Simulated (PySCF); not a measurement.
Here is a job for PySCF.
```python
from pyscf import gto, scf, dft, solvent

mol = gto.Mole()
mol.atom = '''
    O     0.97264939   -0.27713669   -0.01643512
    Si   -0.52883907    0.12937371    0.00770076
    H     1.90827304   -0.05090401   -0.00367736
    H    -0.93990819    1.51859726    0.08838634
    H    -1.34581301   -1.06183170   -0.06103870
'''
mol.basis = 'def2-svpd'
mol.charge = 1
mol.verbose = 4
mol.build()

mf = dft.RKS(mol)
mf.xc = 'b3lyp'
mf = mf.PCM()
mf.with_solvent.method = 'IEF-PCM'
mf.with_solvent.eps = 1.8819
mf.with_solvent.vdw_scale = 1.4
mf.kernel()
```

Problem. What does this run give for the Mulliken (on the basis functions themselves) charges in atom order, nuclear repulsion energy, HOMO energy, HOMO-LUMO gap, number of basis functions, total energy?

Solution. 
```
Quantity                                                                                                   Result
------------------------------------------------------------------  ---------------------------------------------
Mulliken (on the basis functions themselves) charges in atom order  O1 -0.36, Si2 0.90, H3 0.16, H4 0.14, H5 0.15
nuclear repulsion energy                                                                               59.6163 Eh
HOMO energy                                                                                             -13.96 eV
HOMO-LUMO gap                                                                                             7.11 eV
number of basis functions                                                                                      71
total energy                                                                                         -366.1446 Eh
```
